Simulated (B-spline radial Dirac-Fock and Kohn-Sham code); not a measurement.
EELS cross sections of the Nd L2 (2p1/2) edge

System: atomic neodymium, [Xe] 4f4 6s2. Level of theory: the first Born approximation with generalised oscillator strengths from a Dirac-Hartree-Slater potential (longitudinal and transverse terms; continuum final states only, so no white lines or fine structure); a radial atomic solver. The edge is taken at 6722.0 eV (tabulated value).

Input file task.json (cfg lists n, l and occupation; rrms is the nuclear radius in fm):

```json
{"items": [{
  "Z": 60,
  "q": 0,
  "cfg": [[1, 0, 2], [2, 0, 2], [2, 1, 6], [3, 0, 2], [3, 1, 6], [3, 2, 10], [4, 0, 2], [4, 1, 6], [4, 2, 10], [4, 3, 4], [5, 0, 2], [5, 1, 6], [6, 0, 2]],
  "A": 142,
  "rrms": 4.9123,
  "do": "eels",
  "beams": [[60, 20], [80, 5], [100, 5], [100, 50], [120, 5], [120, 10], [120, 20], [120, 50], [200, 5], [200, 10], [200, 100], [300, 5], [300, 10], [300, 50]],
  "edges": {"L2": 6722.0}
}]}
```

Command: `python xray2_run.py task.json out`

Generalised oscillator strength df/dE of the whole subshell in 10⁻³ per eV, against momentum transfer:

| q (1/a₀) | 20 eV above | 30 eV above | 80 eV above | 150 eV above |
| --- | --- | --- | --- | --- |
| 0.0400 | 0.318 | 0.313 | 0.311 | 0.305 |
| 0.0695 | 0.318 | 0.313 | 0.311 | 0.305 |
| 0.121 | 0.318 | 0.313 | 0.311 | 0.305 |
| 0.210 | 0.318 | 0.313 | 0.311 | 0.305 |
| 0.365 | 0.318 | 0.313 | 0.311 | 0.305 |
| 0.634 | 0.318 | 0.313 | 0.311 | 0.305 |
| 1.10 | 0.318 | 0.313 | 0.311 | 0.305 |
| 1.91 | 0.317 | 0.312 | 0.310 | 0.304 |
| 3.33 | 0.314 | 0.309 | 0.307 | 0.302 |
| 5.78 | 0.302 | 0.298 | 0.298 | 0.294 |
| 10.0 | 0.260 | 0.258 | 0.259 | 0.257 |
| 17.5 | 0.147 | 0.146 | 0.148 | 0.150 |
| 30.3 | 0.0326 | 0.0326 | 0.0331 | 0.0336 |

As q goes to zero the values tend to the optical oscillator strength. At 150 eV above the edge the largest value on this grid is at q = 0.0400 per a₀; a free electron at rest would take up the loss of 6872 eV at q = 22.5 per a₀, where the Bethe ridge forms once the loss is well above the edge energy.

Values without a named source are computed, but for edge energies of neutral atoms, which are taken from tables.
